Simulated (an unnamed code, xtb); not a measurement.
One start, two levels: Ti2H8, start arrangement: direct bond, ends eclipsed.

```xyz
10

Ti    -0.4944    -1.0481    -1.1032
Ti     0.4944     1.0481     1.1032
H     -0.7446    -0.0146    -2.6898
H     -2.3991    -1.0540    -0.9608
H     -0.5498    -2.7291    -0.1982
H      1.1047    -1.6897    -1.9272
H      0.5498     2.7291     0.1982
H     -1.1047     1.6897     1.9272
H      0.7446     0.0146     2.6898
H      2.3991     1.0540     0.9608
```
Charge 0, spin multiplicity 1.

With GFN2-xTB (xtb 6.7.1) the first stationary point (saddle of order 5, 396i, 146i, 146i, 80i cm⁻¹; D4h, probably held by the symmetry of the start) lies 25.0 kcal/mol below the start; after following the imaginary mode down by a further 17.7 kcal/mol, the network of the start is kept, and the end is three-dimensional, 9 bonds (2 Ti with 5 neighbours); point group D2d.

### Question
What does PBE0-D3(BJ)/def2-TZVP, restricted in the unnamed code give from the same start?

### Answer
A different structure: the first stationary point (minimum) lies 183.8 kcal/mol below the start; the atoms rearrange to a network that is three-dimensional, 13 bonds (4 H with 2 neighbours, 2 Ti with 7 neighbours); point group C2h.
Bond lengths (Å): Ti1–Ti2 2.382, Ti1–H3 1.660, Ti1–H4 1.825, Ti1–H5 1.875, Ti1–H6 1.713, Ti1–H7 1.825, Ti1–H10 1.875, Ti2–H4 1.875, Ti2–H5 1.825, Ti2–H7 1.875, Ti2–H8 1.713, Ti2–H9 1.660, Ti2–H10 1.825; angles (°): Ti2–Ti1–H3 104.7, Ti2–Ti1–H4 50.9, Ti2–Ti1–H5 49.0, Ti2–Ti1–H6 178.5, Ti2–Ti1–H7 50.9, Ti2–Ti1–H10 49.0, H3–Ti1–H4 69.6, H3–Ti1–H5 131.4, H3–Ti1–H6 76.8, H3–Ti1–H7 69.6, H3–Ti1–H10 131.4, H4–Ti1–H5 62.5, H4–Ti1–H6 130.2, H4–Ti1–H7 69.5 (the first ones only). PBE0-D3(BJ): Another start of this set ends 2.60 kcal/mol lower at this level (three-dimensional, 12 bonds (3 H with 2 neighbours, 1 Ti with 6 neighbours, 1 Ti with 7 neighbours); Cs). Bonds are judged by distance (1.2 times the sum of covalent radii, 1.32 for bridging hydrogen, 1.5 where pieces are held stiffly; atoms across a flat four-ring of two O, N, S or halogen bridges, and doubly bridged s-block atoms, are not joined).
